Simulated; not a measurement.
Task: Coherent X-ray form factor from a spherical all-electron density. All-electron calculation, scalar-relativistic Kohn-Sham, r2SCAN, spin-polarised, spherical densities, finite nucleus; meta-GGA in the generalised Kohn-Sham scheme; Fermi nuclear charge, rms radius of each element as measured or else 0.836 A^(1/3) + 0.57 fm. Program: a radial shooting solver on a logarithmic mesh with Libxc functionals.

sin(theta)/lambda (1/angstrom),f0 (electrons)
0.05,103.056
0.1,100.402
0.15,96.488
0.2,91.849
0.25,86.941
0.3,82.082
0.4,73.132
0.5,65.512
0.6,59.144
0.8,49.317
1,42.217
1.25,35.752
1.5,30.778
2,22.934

The species is in the configuration that NIST lists as its ground one. Which atom or ion scatters so?

Result: The bohrium ion Bh3+, [Rn] 5f14 6d4. Extrapolating in s^2 from the first two rows gives f0(0) = 103.9, near the electron count 104; among species with that count, the fall with angle is slower the higher Z, and the table is that of Z = 107; from so few rows the species is fixed only to a neighbour or two.

The calculation behind this needed 0.31 s on one thread (processor not recorded).
